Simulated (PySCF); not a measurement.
## Distorted geometries of Yb(HCOO)3

Yb(HCOO)3 (singlet in the valence; each metal's 4f electrons, 13 of them, lie in its core potential, out of spins and levels). PySCF 2.14.0, RKS PBE, Yb lcecp-1-SVP with ECP59, O def2-SVP, C def2-SVP, H def2-SVP; non-relativistic Hamiltonian with scalar-relativistic core potentials where named; density fitting; no spin-orbit coupling. Relaxed geometry:

```xyz
13

Yb    0.0000    0.0000    0.0000
O     2.0026    0.2464    1.0841
O     2.0026   -0.2464   -1.0841
C     2.6289    0.0000    0.0000
H     3.7481    0.0000    0.0000
O    -1.2147    1.6111    1.0841
O    -0.7879    1.8575   -1.0841
C    -1.3145    2.2767    0.0000
H    -1.8741    3.2460    0.0000
O    -0.7879   -1.8575    1.0841
O    -1.2147   -1.6111   -1.0841
C    -1.3145   -2.2767    0.0000
H    -1.8741   -3.2460    0.0000
```

Problem. Order these distorted geometries by energy above the relaxed one, lowest first.
A.
```xyz
13

Yb    0.0320    0.0258    0.0166
O     2.0294    0.1837    1.0014
O     2.0205   -0.4251   -1.0192
C     2.6320   -0.0066   -0.0313
H     3.6922    0.1193   -0.1534
O    -1.1608    1.6484    1.0370
O    -0.7467    1.8748   -0.9520
C    -1.3858    2.3236   -0.0060
H    -1.8779    3.3124    0.0207
O    -0.7760   -1.8234    1.0883
O    -1.3349   -1.5547   -1.1754
C    -1.2297   -2.3238    0.0804
H    -1.8941   -3.3544    0.0930
```
B.
```xyz
13

Yb    0.0328   -0.0707   -0.0794
O     2.0227    0.1727    1.1020
O     1.9737   -0.2246   -0.8586
C     2.4999    0.2057   -0.0138
H     3.6154   -0.0740    0.1179
O    -1.0672    1.5738    0.9804
O    -0.7277    1.9487   -0.9402
C    -1.2699    2.2381   -0.2955
H    -1.7457    3.2179   -0.0259
O    -0.9219   -1.7705    1.2912
O    -1.0922   -1.7085   -1.0684
C    -1.3790   -2.2931   -0.0765
H    -1.9410   -3.2156   -0.1331
```
C.
```xyz
13

Yb    0.1190   -0.0016   -0.0596
O     2.0278    0.2114    1.1734
O     1.9170   -0.1793   -1.1428
C     2.7564   -0.1493   -0.0479
H     3.8158    0.0364   -0.0408
O    -1.0711    1.7594    1.2563
O    -0.8862    1.8478   -1.2242
C    -1.5600    2.2153   -0.1333
H    -1.9615    3.1175   -0.0426
O    -0.6065   -1.8321    1.2078
O    -1.3177   -1.6524   -1.0022
C    -1.2161   -2.4344    0.0777
H    -2.0170   -2.9387   -0.0218
```

Solution. A (1.97 eV), C (5.68 eV), B (16.19 eV).

Problem. Which forces (eV/Å) act in the one that lies 16.19 eV up?

Solution. 
```
Yb   -2.46  -0.04   4.25
O    -3.28   2.21   5.86
O    -9.39  -6.76 -20.63
C    14.40   2.79  14.42
H     0.63   1.81  -0.91
O    -1.20  -0.61  -0.23
O    51.15 -26.51 -67.71
C   -48.56  26.86  66.97
H    -1.20   0.44  -0.64
O    -1.32  -1.53  -6.27
O     0.89   2.41  -4.94
C     0.99  -0.04   9.30
H    -0.66  -1.03   0.52
```
Forces carry noise of the integration grid, about 0.01 to 0.03 eV/Å.

An lcecp potential fixes the number of 4f electrons, so in runs with it no electron can move into or out of that shell.

Timing: 4 timed runs behind this (inputs of 13 atoms) took 10 to 70 s of wall time each, on 4 threads of Arm Neoverse V1. The hosts were shared with other jobs.
